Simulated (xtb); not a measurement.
H5GeSi (SMILES [SiH3][GeH2]), doublet, at a GFN2-xTB geometry, atoms displaced at random by about 0.06 Å a coordinate; GFN2-xTB run with xtb.

Starting point, a job that works:

Input for xtb:
```
$ xtb mol.xyz --gfn 2 --chrg 0 --uhf 1 --ohess --json

# file mol.xyz
7

Si    -1.58372457    -0.17169742     0.27512740
Ge     0.80593891     0.04388607    -0.20578757
H     -2.10871995    -1.12504978    -0.65184898
H     -2.15849696     1.16626516     0.00357530
H     -1.72810251    -0.45826388     1.76094438
H      1.43747102    -1.27353369     0.54459536
H      1.27787962     1.08885299     0.89277666
```

It converges to -6.15919 Eh.

Edit:
```diff
-$ xtb mol.xyz --gfn 2 --chrg 0 --uhf 1 --ohess --json
+$ xtb mol.xyz --gfn 2 --chrg 0 --uhf 1 --ohess --alpb acetointrile --json
```

Task: What does the program do after this edit?

Result: The solvent name is misspelt. The program stops before any SCF cycle: `-1- solv_model_loadInternalParam: solvent: 'acetointrile' is not parametrized`.

Edit:
```diff
-$ xtb mol.xyz --gfn 2 --chrg 0 --uhf 1 --ohess --json
+$ xtb mol.xyz --gfn 2 --chrg 0 --uhf 1 --ohess --charge=0 --json
```

Task: What does the program do after this edit?

Result: An option is misspelt. The program ignores the option; the run is otherwise unchanged.

Edit:
```diff
-$ xtb mol.xyz --gfn 2 --chrg 0 --uhf 1 --ohess --json
+$ xtb mol.xyz --gfn 3 --chrg 0 --uhf 1 --ohess --json
```

Task: What happens when this is run?

Result: --gfn 3 names no method. The program accepts it and gives the same energy as the correct input, -6.15919 Eh, so here the slip does no harm.
